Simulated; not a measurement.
Exchange energies: the exact (Fock) value of the Kohn-Sham orbitals and density-functional approximations, as 100 (|E| - |E exact|)/|E exact|, negative where the magnitude is too small. Species: Mo [Kr] 4d5 5s1; Th4+ [Rn]; Au [Xe] 4f14 5d10 6s1; Sb [Kr] 4d10 5s2 5p3. Method: non-relativistic Kohn-Sham, exchange-only PBE, spin-polarised, spherical densities, point nucleus; computed with a radial shooting solver on a logarithmic mesh with Libxc functionals. Every spin shell is full or empty, so the densities are truly spherical. Functionals are evaluated on that one density, not self-consistently.

| functional | Mo | Th4+ | Au | Sb |
|---|---|---|---|---|
| exact (hartree) | -119.742 | -414.688 | -338.002 | -163.701 |
| LDA | -5.17 | -3.66 | -3.78 | -4.82 |
| revPBE | -0.22 | -0.30 | -0.22 | -0.30 |
| PW86 | -0.04 | -0.47 | -0.34 | -0.20 |
| B86b | +0.06 | -0.05 | +0.04 | -0.01 |
| EV93 | -0.14 | -0.59 | -0.47 | -0.32 |
| APBE | +0.40 | +0.18 | +0.29 | +0.30 |
| TPSS | -0.16 | -0.50 | -0.38 | -0.30 |
| revTPSS | -0.83 | -0.94 | -0.86 | -0.93 |
| Tao-Mo | -0.71 | -0.87 | -0.80 | -0.81 |

Cost: 4 timed runs behind this took 0.19 to 0.27 s of wall time each, on one thread (processor not recorded).
